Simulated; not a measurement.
Born–Oppenheimer molecular dynamics of CH6OS2Si (11 atoms, charge 0, multiplicity 1). It goes on from the last frame of an earlier run, with new velocities.

Computed with RKS PBE-D4/6-31G*.

```yaml
ensemble: NVT, Langevin thermostat
time_step: 0.25 fs
steps_asked: 166
set_temperature: 700 K
friction: 0.001 /fs
seed: 987485
```

Frames 0.25 fs apart, positions in Å, forces in eV/Å.

Velocities at 12.5 fs (Å/ps):

```
C -2.20 -2.92 -4.67
S -2.01 -3.82 -3.18
Si 3.15 -2.39 -0.06
O -1.62 9.54 1.50
S 1.77 1.27 3.79
H 15.68 29.26 -31.14
H 13.86 -27.91 35.94
H -16.46 6.23 32.12
H 15.59 9.00 -10.27
H -30.13 -5.28 2.18
H -2.91 -8.73 4.53
```

```xyz
11
Properties=species:S:1:pos:R:3:forces:R:3 time_fs=12.5 energy_less_start_eV=0.350 T=406
C -1.289 0.065 1.695 2.44 1.29 -0.61
S 0.247 -0.828 1.049 -0.61 -0.60 0.27
Si 0.624 0.112 -0.825 -0.39 1.47 -1.05
O -0.367 -0.070 -2.167 0.05 2.62 1.25
S 2.605 -0.144 -1.607 -0.39 -0.11 -0.69
H -2.218 -0.263 1.354 -1.68 -0.68 -1.66
H -1.324 -0.228 2.708 0.42 -0.09 1.83
H -1.141 1.167 1.583 -0.23 -0.58 0.11
H 0.493 1.557 -0.508 -0.26 0.22 0.03
H -0.502 -0.953 -2.401 -0.49 -2.97 -0.99
H 2.780 -0.519 -0.368 1.14 -0.55 1.49
11
Properties=species:S:1:pos:R:3:forces:R:3 time_fs=12.8 energy_less_start_eV=0.314 T=431
C -1.289 0.064 1.694 2.58 1.25 -0.09
S 0.246 -0.829 1.048 -0.61 -0.58 0.26
Si 0.625 0.111 -0.825 -0.40 1.51 -1.05
O -0.368 -0.068 -2.167 0.01 2.25 1.15
S 2.606 -0.144 -1.606 -0.37 -0.13 -0.66
H -2.215 -0.256 1.345 -1.81 -0.75 -1.67
H -1.321 -0.234 2.718 0.38 0.01 1.35
H -1.145 1.169 1.591 -0.19 -0.60 0.10
H 0.497 1.559 -0.510 -0.26 0.18 0.03
H -0.510 -0.955 -2.400 -0.45 -2.61 -0.88
H 2.779 -0.521 -0.366 1.13 -0.55 1.46
11
Properties=species:S:1:pos:R:3:forces:R:3 time_fs=13.0 energy_less_start_eV=0.275 T=452
C -1.290 0.064 1.693 2.66 1.18 0.41
S 0.246 -0.830 1.048 -0.61 -0.55 0.25
Si 0.625 0.110 -0.825 -0.41 1.55 -1.04
O -0.368 -0.065 -2.166 -0.06 1.79 1.01
S 2.606 -0.143 -1.605 -0.34 -0.16 -0.60
H -2.212 -0.250 1.336 -1.89 -0.80 -1.65
H -1.317 -0.241 2.728 0.32 0.12 0.87
H -1.149 1.170 1.599 -0.15 -0.61 0.08
H 0.500 1.561 -0.512 -0.26 0.15 0.03
H -0.518 -0.959 -2.401 -0.38 -2.15 -0.75
H 2.780 -0.524 -0.364 1.12 -0.53 1.39
11
Properties=species:S:1:pos:R:3:forces:R:3 time_fs=13.2 energy_less_start_eV=0.237 T=481
C -1.290 0.063 1.692 2.67 1.08 0.85
S 0.245 -0.831 1.047 -0.61 -0.53 0.25
Si 0.626 0.110 -0.826 -0.41 1.59 -1.03
O -0.369 -0.063 -2.166 -0.15 1.26 0.85
S 2.607 -0.143 -1.604 -0.31 -0.19 -0.52
H -2.210 -0.244 1.326 -1.89 -0.82 -1.61
H -1.313 -0.248 2.739 0.27 0.22 0.41
H -1.153 1.171 1.608 -0.11 -0.62 0.07
H 0.504 1.564 -0.515 -0.26 0.11 0.03
H -0.526 -0.965 -2.401 -0.29 -1.61 -0.59
H 2.781 -0.526 -0.360 1.10 -0.50 1.30
11
Properties=species:S:1:pos:R:3:forces:R:3 time_fs=13.5 energy_less_start_eV=0.204 T=504
C -1.290 0.063 1.690 2.62 0.94 1.24
S 0.245 -0.832 1.046 -0.61 -0.50 0.24
Si 0.627 0.109 -0.826 -0.41 1.63 -1.01
O -0.369 -0.060 -2.165 -0.25 0.71 0.68
S 2.607 -0.143 -1.603 -0.28 -0.24 -0.41
H -2.210 -0.239 1.314 -1.83 -0.81 -1.53
H -1.309 -0.256 2.750 0.21 0.32 -0.03
H -1.157 1.171 1.616 -0.06 -0.61 0.05
H 0.507 1.566 -0.517 -0.26 0.07 0.03
H -0.535 -0.971 -2.402 -0.19 -1.05 -0.43
H 2.783 -0.529 -0.356 1.07 -0.46 1.17
11
Properties=species:S:1:pos:R:3:forces:R:3 time_fs=13.8 energy_less_start_eV=0.177 T=528
C -1.290 0.062 1.690 2.50 0.78 1.57
S 0.245 -0.833 1.045 -0.61 -0.48 0.23
Si 0.628 0.109 -0.826 -0.41 1.66 -1.00
O -0.370 -0.058 -2.165 -0.37 0.16 0.51
S 2.607 -0.142 -1.602 -0.24 -0.29 -0.28
H -2.210 -0.234 1.302 -1.70 -0.79 -1.42
H -1.305 -0.262 2.761 0.14 0.41 -0.44
H -1.161 1.171 1.623 -0.02 -0.59 0.03
H 0.510 1.568 -0.519 -0.26 0.03 0.03
H -0.543 -0.978 -2.404 -0.08 -0.49 -0.27
H 2.785 -0.532 -0.352 1.04 -0.42 1.03
11
Properties=species:S:1:pos:R:3:forces:R:3 time_fs=14.0 energy_less_start_eV=0.160 T=546
C -1.290 0.062 1.688 2.32 0.61 1.82
S 0.244 -0.834 1.044 -0.60 -0.45 0.23
Si 0.628 0.108 -0.826 -0.41 1.69 -0.97
O -0.370 -0.055 -2.164 -0.48 -0.37 0.35
S 2.608 -0.142 -1.601 -0.19 -0.34 -0.13
H -2.212 -0.229 1.289 -1.51 -0.75 -1.28
H -1.301 -0.269 2.772 0.08 0.49 -0.81
H -1.166 1.171 1.631 0.03 -0.56 0.02
H 0.513 1.571 -0.521 -0.27 0.00 0.03
H -0.552 -0.986 -2.406 0.03 0.04 -0.12
H 2.788 -0.536 -0.346 1.01 -0.36 0.87
11
Properties=species:S:1:pos:R:3:forces:R:3 time_fs=14.2 energy_less_start_eV=0.153 T=559
C -1.289 0.062 1.688 2.09 0.43 2.01
S 0.243 -0.835 1.044 -0.60 -0.42 0.22
Si 0.629 0.108 -0.827 -0.41 1.71 -0.95
O -0.371 -0.052 -2.163 -0.59 -0.85 0.20
S 2.608 -0.142 -1.601 -0.15 -0.40 0.03
H -2.215 -0.225 1.275 -1.27 -0.69 -1.12
H -1.297 -0.275 2.782 0.01 0.56 -1.14
H -1.171 1.171 1.640 0.08 -0.52 0.00
H 0.516 1.573 -0.523 -0.27 -0.03 0.03
H -0.560 -0.993 -2.407 0.14 0.53 0.03
H 2.792 -0.539 -0.340 0.97 -0.31 0.70
11
Properties=species:S:1:pos:R:3:forces:R:3 time_fs=14.5 energy_less_start_eV=0.155 T=561
C -1.289 0.061 1.687 1.81 0.24 2.13
S 0.243 -0.837 1.043 -0.59 -0.40 0.21
Si 0.630 0.108 -0.827 -0.41 1.73 -0.93
O -0.371 -0.050 -2.163 -0.70 -1.29 0.07
S 2.608 -0.141 -1.600 -0.10 -0.47 0.19
H -2.218 -0.221 1.260 -0.99 -0.62 -0.93
H -1.292 -0.281 2.792 -0.05 0.62 -1.42
H -1.175 1.170 1.648 0.12 -0.48 -0.02
H 0.519 1.575 -0.525 -0.27 -0.06 0.03
H -0.569 -1.000 -2.409 0.25 0.97 0.15
H 2.797 -0.543 -0.334 0.93 -0.25 0.52
11
Properties=species:S:1:pos:R:3:forces:R:3 time_fs=14.8 energy_less_start_eV=0.166 T=554
C -1.288 0.061 1.686 1.52 0.04 2.19
S 0.242 -0.838 1.042 -0.58 -0.37 0.21
Si 0.631 0.107 -0.827 -0.41 1.76 -0.90
O -0.372 -0.047 -2.162 -0.80 -1.66 -0.05
S 2.609 -0.141 -1.599 -0.05 -0.53 0.35
H -2.222 -0.217 1.245 -0.70 -0.55 -0.73
H -1.288 -0.287 2.801 -0.12 0.66 -1.66
H -1.180 1.169 1.656 0.17 -0.42 -0.04
H 0.522 1.576 -0.526 -0.27 -0.09 0.03
H -0.578 -1.007 -2.410 0.35 1.35 0.27
H 2.802 -0.547 -0.328 0.88 -0.19 0.34
11
Properties=species:S:1:pos:R:3:forces:R:3 time_fs=15.0 energy_less_start_eV=0.185 T=540
C -1.288 0.060 1.686 1.22 -0.15 2.21
S 0.242 -0.839 1.041 -0.57 -0.34 0.20
Si 0.632 0.107 -0.827 -0.41 1.77 -0.87
O -0.373 -0.045 -2.161 -0.89 -1.99 -0.16
S 2.609 -0.141 -1.598 0.00 -0.59 0.51
H -2.226 -0.214 1.229 -0.40 -0.48 -0.51
H -1.285 -0.292 2.808 -0.18 0.70 -1.87
H -1.184 1.167 1.664 0.21 -0.36 -0.06
H 0.525 1.578 -0.528 -0.27 -0.11 0.03
H -0.586 -1.013 -2.411 0.44 1.68 0.36
H 2.808 -0.551 -0.322 0.84 -0.13 0.16
11
Properties=species:S:1:pos:R:3:forces:R:3 time_fs=15.2 energy_less_start_eV=0.210 T=524
C -1.287 0.060 1.685 0.92 -0.33 2.18
S 0.241 -0.840 1.041 -0.56 -0.32 0.19
Si 0.632 0.107 -0.828 -0.42 1.79 -0.84
O -0.373 -0.042 -2.160 -0.97 -2.26 -0.24
S 2.610 -0.140 -1.597 0.05 -0.65 0.66
H -2.231 -0.211 1.213 -0.10 -0.41 -0.30
H -1.281 -0.297 2.815 -0.24 0.73 -2.03
H -1.189 1.165 1.672 0.26 -0.30 -0.08
H 0.527 1.580 -0.530 -0.27 -0.14 0.03
H -0.594 -1.018 -2.412 0.52 1.96 0.44
H 2.814 -0.555 -0.315 0.79 -0.07 -0.01
```

Of the whole run (42 fs, mean temperature of the second half 600 K): The mean temperature of the second half is 14 % below the set value. A run of 0.042 ps of so small a system gives no equilibrium averages.

Run time: 6.3 min on 2 threads of Arm Neoverse N1, on a shared host, peak memory 0.14 GiB.
